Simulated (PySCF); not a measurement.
Compound: 3-methylbenzaldehyde, C8H8O.
Geometry (GFN2-xTB, Å), atoms numbered from 1 in this order:
```xyz
17
C8H8O angstrom
C     -2.3242   -1.0133   -0.0348
C     -1.0484   -0.2280   -0.0535
C     -1.0611    1.1335   -0.3438
C      0.1129    1.8683   -0.3796
C      1.3221    1.2529   -0.1239
C      1.3561   -0.1113    0.1671
C      2.6365   -0.7713    0.4405
O      3.7148   -0.2336    0.4422
C      0.1689   -0.8407    0.1990
H     -2.2309   -1.8942    0.5956
H     -3.1472   -0.4028    0.3294
H     -2.5737   -1.3437   -1.0437
H     -2.0049    1.6219   -0.5411
H      0.0784    2.9236   -0.6058
H      2.2503    1.8034   -0.1413
H      2.5418   -1.8555    0.6567
H      0.2016   -1.8974    0.4271
```

PySCF, density fitting, gas phase, GFN2-xTB geometry. The standard run uses grid level 2 after a coarse-grid start, the def2-universal JK fitting basis (with tight functions added where the orbital basis needs them), an energy threshold of 1e-9 Eh and DIIS. The changed runs have no coarse-grid stage.

Question: Standard PBE0/def2-SVPD: E = -384.179369 Eh, HOMO -7.455 eV, LUMO -1.910 eV, dipole 3.983 D, 14 cycles (coarse-grid cycles included). What changes at PBE0/def2-SVPD with: level shift 0.3 Eh?

Answer: E = -384.179369 Eh (0.000 mEh), HOMO -7.455 eV (0.000), LUMO -1.910 eV (0.000), dipole 3.983 D (0.000), 14 SCF cycles. The result matches the standard run within 0.02 mEh and 0.003 eV; such settings steer the iterations and don't enter the energy expression.

The cycles:
```
cycle   1  E = -384.0176167948  dE =  1.573e+00  |g| = 8.232e-01  |ddm| = 1.145e+01
cycle   2  E = -384.0093174687  dE =  8.299e-03  |g| = 9.843e-01  |ddm| = 4.212e+00
cycle   3  E = -384.1617546381  dE = -1.524e-01  |g| = 2.929e-01  |ddm| = 1.753e+00
cycle   4  E = -384.1783021868  dE = -1.655e-02  |g| = 6.174e-02  |ddm| = 8.895e-01
cycle   5  E = -384.1792903160  dE = -9.881e-04  |g| = 1.342e-02  |ddm| = 2.233e-01
cycle   6  E = -384.1793575314  dE = -6.722e-05  |g| = 5.255e-03  |ddm| = 6.451e-02
cycle   7  E = -384.1793670330  dE = -9.502e-06  |g| = 1.460e-03  |ddm| = 3.285e-02
cycle   8  E = -384.1793684098  dE = -1.377e-06  |g| = 5.998e-04  |ddm| = 1.175e-02
cycle   9  E = -384.1793686977  dE = -2.879e-07  |g| = 2.993e-04  |ddm| = 4.292e-03
cycle  10  E = -384.1793687702  dE = -7.250e-08  |g| = 1.570e-04  |ddm| = 2.042e-03
cycle  11  E = -384.1793687892  dE = -1.899e-08  |g| = 7.842e-05  |ddm| = 1.108e-03
cycle  12  E = -384.1793687943  dE = -5.169e-09  |g| = 4.049e-05  |ddm| = 5.989e-04
cycle  13  E = -384.1793687958  dE = -1.454e-09  |g| = 2.327e-05  |ddm| = 3.133e-04
cycle  14  E = -384.1793687962  dE = -4.533e-10  |g| = 1.227e-05  |ddm| = 1.691e-04
```

Cost: of two timed runs behind this (TDDFT PBE0/def2-SVPD; inputs of 17 atoms), the shorter took 3.4 min of wall time and the longer 3.8 min, on one thread of Intel Xeon at 2.5 GHz. The hosts were shared with other jobs, which can slow a run.
